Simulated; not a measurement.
Results at the PBE0-D4/def2-TZVP geometry: HOMO energy (ωB97M-V/def2-TZVPP) -10.91 eV; HOMO–LUMO gap (B3LYP/def2-TZVPP) 5.26 eV; HOMO–LUMO gap (ωB97M-V/def2-TZVPP) 9.84 eV.

Which molecule gave them?
A. `C[SiH2]C1=C(F)C1`
B. `FC([SiH3])([SiH3])[SiH3]`
C. `B[SiH](F)F`
D. `C[Si]1(N)C[SiH2]1`

C. The others give `FC([SiH3])([SiH3])[SiH3]`: -10.63, 7.77, 12.11; `C[SiH2]C1=C(F)C1`: -9.43, 6.69, 11.40; `C[Si]1(N)C[SiH2]1`: -7.78, 4.91, 9.11.

B3LYP here is the variant with VWN-RPA as its local correlation; programs differ in this.

Wall times of runs on species here: PBE0-D4/def2-TZVP vibrational analysis (3 runs), 64 s to 5.2 min each. They ran on 2 to 4 threads of various Arm Neoverse and Intel Xeon processors. Shared hosts; development build.
